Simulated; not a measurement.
Reactions of CH7BGeO (`B[CH](O)[GeH3]`).

Calculated with an electronic-structure code (gas phase, PBE0-D4/def2-TZVP geometries, no zero-point term in ΔE). CCSD(T)/CBS is the MP2 limit (def2-TZVPP, def2-QZVPP) plus CCSD(T) − MP2 in def2-TZVPP, frozen cores. This one scheme is used for every species. DFT in def2-TZVPP. For Br, Ge outer-core shells are correlated without core-valence functions, which leaves a few kJ/mol of doubt a bond. Scalar relativity is left out up to krypton. Each species was taken in one conformer, which may not be the lowest. Close contacts that the SMILES don't draw, and that count in the energies: O···B 1.68 Å in `BCO`; O···B 1.67 Å in `BC(O)CC`; O···B 1.73 Å in `BC(=O)CO`.

```csv
reaction,CCSD(T)/CBS(def2) (kcal/mol)
`B[CH](O)[GeH3]` + `N=C=S` → `S=C=[N][GeH3]` + `BCO`,-12.9
`B[CH](O)[GeH3]` + `OCO[SiH3]` → `BOCO[SiH3]` + `O[CH2][GeH3]`,-29.6
`B[CH](O)[GeH3]` + NH₃ → `N[CH](O)[GeH3]` + BH₃,?
`B[CH](O)[GeH3]` + `N#CO` → `BOC#N` + `O[CH2][GeH3]`,-24.5
`B[CH](O)[GeH3]` + `NB(O)F` → `NB(F)[O][GeH3]` + `BCO`,?
`B[CH](O)[GeH3]` + `N[SiH2][SiH3]` → `[SiH3][SiH2][NH][GeH3]` + `BCO`,-3.5
`B[CH](O)[GeH3]` + `OC[SiH2]Br` → `BOC[SiH2]Br` + `O[CH2][GeH3]`,?
`B[CH](O)[GeH3]` + `O[SiH](F)F` → `F[SiH](F)[O][GeH3]` + `BCO`,-10.4
`B[CH](O)[GeH3]` + `CCC(C)Br` → `C[CH]([GeH3])Br` + `BC(O)CC`,2.2
`B[CH](O)[GeH3]` + `O=CCO` → `BC(=O)CO` + `O[CH2][GeH3]`,4.7
```

(1) Fill in the missing values. (Estimate.)

Largest T1 diagnostic: 0.019, for `N=C=S`.

Answers

(1) The program gave: `B[CH](O)[GeH3]` + NH₃ → `N[CH](O)[GeH3]` + BH₃: +23.1 kcal/mol; `B[CH](O)[GeH3]` + `NB(O)F` → `NB(F)[O][GeH3]` + `BCO`: -9.3 kcal/mol; `B[CH](O)[GeH3]` + `OC[SiH2]Br` → `BOC[SiH2]Br` + `O[CH2][GeH3]`: -29.7 kcal/mol.

Wall times of runs on species here (4 to 14 atoms): PBE0-D4/def2-TZVPP single point (25 runs), 0.45 to 7.5 s each on 2 to 4 threads, plus one NVIDIA H100 GPU for one of the runs; PBE0-D4/def2-TZVP vibrational analysis (19 runs), 3.5 s to 3.6 min each on 2 to 4 threads, plus one NVIDIA H100 GPU for one of the runs. They ran on various AMD EPYC, Arm Neoverse and Intel Xeon processors (where recorded). Some hosts and some GPUs were shared with other jobs. The program was a development build.
